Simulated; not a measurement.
Reaction (redistribution): `F[SiH2][S][GeH3]` + `C[O][GaH][OH]` → `CO[SiH2][S][GeH3]` + `[OH][GaH][F]`

Isolated molecules relaxed with PBE0-D4/def2-TZVP; ΔE leaves out vibrations. CCSD(T)/CBS adds triple-zeta CCSD(T) − MP2 to the extrapolated MP2 energy (def2 sets, frozen cores). Functionals use def2-TZVPP. For Ga, Ge outer-core shells are correlated without core-valence functions, which leaves a few kJ/mol of doubt a bond. Scalar relativity is left out up to krypton. One conformer a species, not always the lowest.

| species | ωB97M-V energy (Eh) |
| --- | --- |
| `F[SiH2][S][GeH3]` | -2867.51775 |
| `C[O][GaH][OH]` | -2116.36386 |
| `CO[SiH2][S][GeH3]` | -2882.75885 |
| `[OH][GaH][F]` | -2101.11942 |

(1) Work out ΔE.

Largest T1 diagnostic among the species: 0.015.

Results:

(1) ΔE = (-2882.75885) + (-2101.11942) − (-2867.51775) − (-2116.36386) = 0.00334 Eh = +8.8 kJ/mol. CCSD(T)/CBS gives +14.3 kJ/mol.

The D4 term adds −3.4 kJ/mol with B3LYP and −2.2 kJ/mol with PBE0; it sums over pairs of atoms, weighted by their polarisabilities, and B3LYP, whose exchange is more repulsive, gets the larger term. In def2-TZVPP, CCSD(T) changes the Hartree–Fock value by +3.9 kJ/mol (the triples alone add +0.2 kJ/mol) and MP2 changes it by +3.1 kJ/mol.

B3LYP here is the variant with VWN-RPA as its local correlation; programs differ in this.

Wall-clock times of runs on species here: PBE0-D4/def2-TZVP vibrational analysis (3 runs), 46 s to 2.4 min each. They ran on 2 to 4 threads of AMD EPYC 7R13 or Arm Neoverse V1 (where recorded), plus one NVIDIA H100 GPU for one of the runs. Some shared hosts and GPUs; development build.
